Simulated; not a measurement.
## Molecular dynamics of Si$_{8}$H$_{2}$F

Input file:

```yaml
crystal:
  lattice:
    - [7.67918, 0.0, 0.0]
    - [3.83959, 6.650365, 0.0]
    - [0.0, 0.0, 20.418765]
  atoms:
    - { symbol: H, position: [0.1666667, 0.1666667, 0.0489746] }
    - { symbol: H, position: [0.6666667, 0.1666667, 0.0489746] }
    - { symbol: H, position: [0.1666667, 0.6666667, 0.0489746] }
    - { symbol: H, position: [0.6666667, 0.6666667, 0.0489746] }
    - { symbol: Si, position: [0.1666667, 0.1666667, 0.1224364] }
    - { symbol: Si, position: [0.6666667, 0.1666667, 0.1224364] }
    - { symbol: Si, position: [0.1666667, 0.6666667, 0.1224364] }
    - { symbol: Si, position: [0.6666667, 0.6666667, 0.1224364] }
    - { symbol: Si, position: [-0.1666667, 0.3333333, 0.1608204] }
    - { symbol: Si, position: [0.3333333, 0.3333333, 0.1608204] }
    - { symbol: Si, position: [-0.1666667, 0.8333333, 0.1608204] }
    - { symbol: Si, position: [0.3333333, 0.8333333, 0.1608204] }
    - { symbol: Si, position: [-0.1666667, 0.3333333, 0.2759722] }
    - { symbol: Si, position: [0.3333333, 0.3333333, 0.2759722] }
    - { symbol: Si, position: [-0.1666667, 0.8333333, 0.2759722] }
    - { symbol: Si, position: [0.3333333, 0.8333333, 0.2759722] }
    - { symbol: Si, position: [0.0, 0.0, 0.3143562] }
    - { symbol: Si, position: [0.5, 0.0, 0.3143562] }
    - { symbol: Si, position: [0.0, 0.5, 0.3143562] }
    - { symbol: Si, position: [0.5, 0.5, 0.3143562] }
    - { symbol: F, position: [0.7563591, 0.8058895, 0.5377173] }
    - { symbol: F, position: [0.9660143, 0.666029, 0.540166] }
basis:
  ecutwfc: 420.0
kpoints:
  mp_grid: { grid: [2, 2, 1] }
hamiltonian:
  xc: pbe
  pseudopotentials: { kind: paw, paw: { folder: soft_1 } }
scf:
  occupations: { method: fermi_dirac, width: 0.05 }
  lower_state_search: "off"
md:
  timestep: 0.5
  n_steps: 160
  ensemble: nve
  initial_velocities: zero
  seed: 612520
  initial_site_velocities:
    - { site: 20, velocity: [0.002437, 0.0, -0.006697] }
    - { site: 21, velocity: [0.002437, 0.0, -0.006697] }
  constraints: [{ sites: [0, 1, 2, 3, 4, 5, 6, 7] }]
```

Command:

```bash
$ dft run input.yaml --threads 1 --pin off --max-ram 3072MiB --backend cpu --events-out ev --progress --plain --runs-dir out
```

It starts from an unrelaxed structure (largest force component 1.22 eV/Å).

Output, in part (step lines):

```
md step     0: t =     0.00 fs  T =    55.3 K  F+E_penalty+E_count = -11840.95521784 eV  E_kin = 0.100005 eV  conserved = -11840.85521241 eV  (31 SCF iters)
md step     1: t =     0.50 fs  T =    55.6 K  F+E_penalty+E_count = -11840.95583258 eV  E_kin = 0.100620 eV  conserved = -11840.85521275 eV  (8 SCF iters)
md step     2: t =     1.00 fs  T =    56.5 K  F+E_penalty+E_count = -11840.95745754 eV  E_kin = 0.102244 eV  conserved = -11840.85521391 eV  (8 SCF iters)
md step     3: t =     1.50 fs  T =    57.9 K  F+E_penalty+E_count = -11840.96007392 eV  E_kin = 0.104858 eV  conserved = -11840.85521593 eV  (9 SCF iters)
md step     4: t =     2.00 fs  T =    59.9 K  F+E_penalty+E_count = -11840.96364991 eV  E_kin = 0.108431 eV  conserved = -11840.85521871 eV  (9 SCF iters)
md step     5: t =     2.50 fs  T =    62.4 K  F+E_penalty+E_count = -11840.96814136 eV  E_kin = 0.112919 eV  conserved = -11840.85522201 eV  (3 SCF iters)
md step     6: t =     3.00 fs  T =    65.4 K  F+E_penalty+E_count = -11840.97349275 eV  E_kin = 0.118267 eV  conserved = -11840.85522565 eV  (2 SCF iters)
md step     7: t =     3.50 fs  T =    68.7 K  F+E_penalty+E_count = -11840.97963829 eV  E_kin = 0.124409 eV  conserved = -11840.85522978 eV  (3 SCF iters)
[... lines left out ...]
md step   160: t =    80.00 fs  T =   170.2 K  F+E_penalty+E_count = -11841.16331184 eV  E_kin = 0.308089 eV  conserved = -11840.85522330 eV  (12 SCF iters)
```

The steps, from the saved trajectory:

```
time (fs)  T (K)  potential energy less start (eV)  conserved less start (meV/atom)
      0.0     55                             0.000                             0.00
      2.5     62                            -0.013                             0.00
      5.0     81                            -0.047                             0.00
      7.5    106                            -0.092                             0.00
     10.0    131                            -0.137                             0.00
     12.5    151                            -0.174                             0.00
     15.0    164                            -0.197                             0.00
     17.5    169                            -0.206                             0.00
     20.0    169                            -0.205                             0.00
     22.5    164                            -0.197                             0.00
     25.0    157                            -0.185                             0.00
     27.5    151                            -0.173                             0.00
     30.0    146                            -0.164                             0.00
     32.5    144                            -0.160                             0.00
     35.0    145                            -0.162                             0.00
     37.5    148                            -0.168                             0.00
     40.0    153                            -0.178                             0.00
     42.5    158                            -0.186                             0.00
     45.0    161                            -0.191                             0.00
     47.5    160                            -0.189                             0.00
     50.0    155                            -0.180                             0.00
     52.5    147                            -0.167                             0.00
     55.0    141                            -0.155                             0.00
     57.5    139                            -0.152                             0.00
     60.0    144                            -0.160                             0.00
     62.5    154                            -0.178                             0.00
     65.0    166                            -0.200                             0.00
     67.5    176                            -0.218                             0.00
     70.0    181                            -0.228                             0.00
     72.5    181                            -0.228                             0.00
     75.0    178                            -0.222                             0.00
     77.5    173                            -0.214                             0.00
     80.0    170                            -0.208                             0.00
```

All steps were run. The conserved energy stayed within 0.004 meV per atom of its start (net change -0.0005 meV per atom), so the integration is sound. A run of 0.08 ps of so small a system gives no equilibrium averages. Limits of this set-up: coarse k mesh, slab without dipole correction, no dispersion correction for a molecule that may bind weakly.

Mean squared displacements from the first frame to the last: H 0.00 Å², Si 0.01 Å², F 0.43 Å².

Last frame:

```xyz
22
Lattice="7.6792 0.0000 0.0000 3.8396 6.6504 0.0000 0.0000 0.0000 20.4188" Properties=species:S:1:pos:R:3
H 1.920 1.108 1.000
H 5.759 1.108 1.000
H 3.840 4.434 1.000
H 7.679 4.434 1.000
Si 1.920 1.108 2.500
Si 5.759 1.108 2.500
Si 3.840 4.434 2.500
Si 7.679 4.434 2.500
Si 0.001 2.217 3.304
Si 3.839 2.218 3.303
Si 1.920 5.541 3.309
Si 5.759 5.542 3.303
Si -0.004 2.216 5.620
Si 3.845 2.213 5.616
Si 1.918 5.546 5.626
Si 5.761 5.541 5.614
Si 0.004 -0.001 6.218
Si 3.837 0.000 6.234
Si 1.921 3.323 6.195
Si 5.759 3.327 6.231
F 9.013 5.436 10.354
F 10.250 4.355 10.428
```

Run time: 24 min on 1 thread of Arm Neoverse V2, with other jobs on the host, peak memory 1.2 GiB.
